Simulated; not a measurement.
Values are calculated unless marked as measured or tabulated.
Hs, 108 electrons, occupied as [Rn] 5f14 6d6 7s2. Code: a radial shooting solver on a logarithmic mesh with Libxc functionals. Model: Dirac Kohn-Sham, LDA (Slater exchange, Perdew-Wang correlation), spin-unpolarised, spherical densities, finite nucleus; open shells are shared between the two j in proportion to 2j + 1; Fermi nuclear charge, rms radius 5.97 fm (estimated from 0.836 A^(1/3) + 0.57 fm).

Normalised radial functions P(r) = r R(r) (large component), r in bohr:

r	5f5/2	6p3/2
0.002233	0.0000	0.0103
0.003051	0.0000	0.0174
0.004168	0.0000	0.0289
0.005695	0.0001	0.0470
0.007842	0.0002	0.0748
0.01071	0.0007	0.1118
0.01464	0.0020	0.1558
0.02	0.0055	0.1950
0.02732	0.0150	0.2039
0.03732	0.0385	0.1460
0.05139	0.0940	-0.0056
0.07021	0.2027	-0.1962
0.09592	0.3808	-0.2757
0.131	0.5920	-0.0858
0.179	0.6971	0.2714
0.2446	0.4881	0.3488
0.3368	-0.1314	-0.1187
0.4601	-0.8577	-0.5447
0.6286	-1.2341	-0.2167
0.8588	-1.0860	0.5908
1.173	-0.6665	1.0204
1.616	-0.2864	0.8082
2.207	-0.0881	0.3840
3.016	-0.0180	0.1110
4.12	-0.0021	0.0180
5.628	-0.0001	0.0014
7.689	0.0000	0.0000

5f5/2: eigenvalue -44.941 eV, 1 radial node at r = 0.318 bohr, <r> = 0.794 bohr, 90 % of the charge inside 1.21 bohr. 6p3/2: eigenvalue -41.103 eV, 4 radial nodes at r = 0.0509, 0.142, 0.316, 0.686 bohr, <r> = 1.36 bohr, 90 % of the charge inside 1.96 bohr.

Run time: the calculation behind this took 0.24 s of wall time on one thread of Intel Xeon Platinum 8488C. The host was shared, so the time is rough.
